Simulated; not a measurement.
Stepwise reaction of `C[SiH3]` with ammonia, as a gas-phase model of exchange steps in deposition or etching. ΔE in kJ/mol; ΔG adds harmonic PBE0-D4 terms to CCSD(T)/CBS, at 1 bar.

Gas-phase electronic energies from the program, PBE0-D4/def2-TZVP geometries. CCSD(T)/CBS adds triple-zeta CCSD(T) − MP2 to the extrapolated MP2 energy (def2 sets, frozen cores). This one scheme is used for every species. Functionals use def2-TZVPP. B3LYP here is the variant with VWN-RPA as its local correlation; programs differ in this. Each species was taken in one conformer, which may not be the lowest.

| step | reaction | PBE-D4 | B3LYP-D4 | ωB97M-V | CCSD(T)/CBS | ΔG(400 K) |
| --- | --- | --- | --- | --- | --- | --- |
| 2 | `C[SiH2]N` + NH₃ → `C[SiH](N)N` + H₂ | -42.6 | -45.6 | -46.7 | -46.5 | -46.2 |
| 3 | `C[SiH](N)N` + NH₃ → `C[Si](N)(N)N` + H₂ | -45.3 | -48.4 | -49.9 | -49.1 | -48.7 |

(1) Give the row of step 1, `C[SiH3]` + NH₃ → `C[SiH2]N` + H₂. (An estimate is asked.)

(2) By hand: ΔE of the 3 steps together at CCSD(T)/CBS.

## Answers

(1) Computed: 
```
step                           reaction  PBE-D4  B3LYP-D4  ωB97M-V  CCSD(T)/CBS  ΔG(400 K)
   1  `C[SiH3]` + NH₃ → `C[SiH2]N` + H₂   -21.7     -24.7    -25.9        -25.7      -33.9
```

(2) (-25.7) + (-46.5) + (-49.1) = -121.3 kJ/mol, or -40.4 kJ/mol a step.

In ΔE each step is lower than the one before. All are downhill at CCSD(T)/CBS. ΔG lies between -48.7 and -33.9 kJ/mol a step. PBE-D4 differs from CCSD(T)/CBS by 3.8 to 4.0 kJ/mol a step. Isolated molecules leave out the surface, adducts and barriers. Largest T1 diagnostic: 0.010.

Wall times of runs on species here (2 to 14 atoms): PBE0-D4/def2-TZVPP single point (6 runs), 0.05 to 2.9 s each; B3LYP-D4/def2-TZVPP single point (6 runs), 0.1 to 4.6 s each; PBE0-D4/def2-TZVP relaxation (6 runs), 0.15 to 28 s each; PBE0-D4/def2-TZVP vibrational analysis (6 runs), 0.15 s to 2.9 min each. They ran on 2 to 4 threads of various AMD EPYC, Arm Neoverse and Intel Xeon processors (where recorded). Some hosts were shared, and the program was a development build.
